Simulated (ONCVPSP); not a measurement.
# Logarithmic derivatives: erbium (Er), ONCV

ONCVPSP 4.0.1 input, shortened (lines: element, Z, core and valence counts, functional; n l f; lmax; l rc ep ncon nbas qcut; lloc lpopt rc5 dvloc0; l nproj debl; icmod fcfact rcfact), PBE, scalar-relativistic:

```
  Er 68.00    9    4        4      upf
    1    0    2.00
    2    0    2.00
    2    1    6.00
    3    0    2.00
    3    1    6.00
    3    2   10.00
    4    0    2.00
    4    1    6.00
    4    2   10.00
    4    3   12.00
    5    0    2.00
    5    1    6.00
    6    0    2.00
    3
    0    1.95    0.00    4    8    7.10
    1    2.80    0.00    5    8    7.10
    2    2.20    0.26    3    6    4.80
    3    1.20    0.00    5   10   12.40
    3    5    1.20    0.00
    0    2    2.80
    1    2    1.50
    2    2    2.50
    3    0    2.00
    3    5.50    1.15
```

In the d channel the program set the typed energies aside and used 0.050, 2.550 Ha.

The phase is arctan(r·R′/R) of the radial function R(r), unwrapped; energies in Ha, scanned from -3 to 5 Ha. A pole is an energy at which the radial function vanishes at the test radius. The pseudo phase is shifted by a multiple of π to meet the all-electron one at the reference energy, and phase errors are pseudo minus all-electron; the curves can meet again beyond the range given. Levels narrower than the energy grid can be missing from the lists of poles. Where the grid stepped over a known ghost or core level, its pole and its step of π were put in at the level’s energy.

```csv
channel,radius (bohr),reference energy (Ha),"poles, all-electron","poles, pseudo",unbroken range about the reference energy with phases within 0.05 rad,phase error 1 Ha above the reference energy (rad)
s,1.98,-0.14,-1.54,"-1.54, 4.98",the whole range,-0.001
p,2.85,-0.97,"-0.90, 1.96","-2.77, -0.90, 1.95",-2.8 to 3.3,-0.000
d,2.23,0.05,1.02,1.02,the whole range,+0.000
f,1.22,-0.12,0.64,0.77,-0.5 to 0.9,+0.047
```

Note: ghosts flagged at negative energy: s at -513.2 eV, p at -75.3 eV; GHOST(+) flagged for d at 239.0 eV. A true bound ghost makes a file unfit for plane-wave use.

Phases in the d channel:

| E (Ha) | all-electron | pseudo |
| --- | --- | --- |
| -2.98 | 1.337 | 1.337 |
| -2.54 | 1.310 | 1.310 |
| -2.10 | 1.272 | 1.272 |
| -1.66 | 1.213 | 1.213 |
| -1.22 | 1.109 | 1.109 |
| -0.78 | 0.869 | 0.869 |
| -0.34 | 0.058 | 0.058 |
| 0.10 | -1.053 | -1.053 |
| 0.54 | -1.407 | -1.407 |
| 0.98 | -1.559 | -1.559 |
| 1.42 | -1.665 | -1.665 |
| 1.86 | -1.777 | -1.777 |
| 2.30 | -1.963 | -1.963 |
| 2.74 | -2.497 | -2.497 |
| 3.18 | -3.797 | -3.797 |
| 3.62 | -4.316 | -4.316 |
| 4.06 | -4.486 | -4.486 |
| 4.50 | -4.570 | -4.570 |
| 4.94 | -4.622 | -4.622 |

Cost: the ONCVPSP run behind this needed 6 s on one thread (processor not recorded).
